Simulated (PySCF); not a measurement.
B(H)3(OH2) (BH5O), SMILES B.O (of its parts, which are bonded in the computed structure), neutral, multiplicity 1. Atoms are numbered in the order given.

```xyz
7

B      0.9560    -0.0170     0.0000
H      1.2314     0.5525     1.0188
H      1.1387    -1.2077     0.0000
H      1.2314     0.5525    -1.0188
O     -0.7683     0.1095     0.0000
H     -1.1174    -0.3441     0.7785
H     -1.1174    -0.3441    -0.7785
```
Charge 0, spin multiplicity 1.

The structure is a stationary point at B3LYP-D3(BJ)/def2-TZVP.

Level of theory: PySCF with B3LYP/def2-TZVPD.

Mulliken values depend strongly on the basis, most of all with diffuse functions as here. Atomic charges (e):

```
atom  meta-Löwdin  Mulliken
----  -----------  --------
B1            [?]      0.02
H2            [?]     -0.10
H3            [?]     -0.09
H4            [?]     -0.10
O5            [?]     -0.47
H6            [?]      0.37
H7            [?]      0.37
```

Question: Fill in the missing entries. (An estimate is asked for; the answer gives what the named calculation found.)

Answer: 
- B1, meta-Löwdin: -0.26
- H2, meta-Löwdin: -0.02
- H3, meta-Löwdin: -0.03
- H4, meta-Löwdin: -0.02
- O5, meta-Löwdin: -0.42
- H6, meta-Löwdin: 0.38
- H7, meta-Löwdin: 0.38
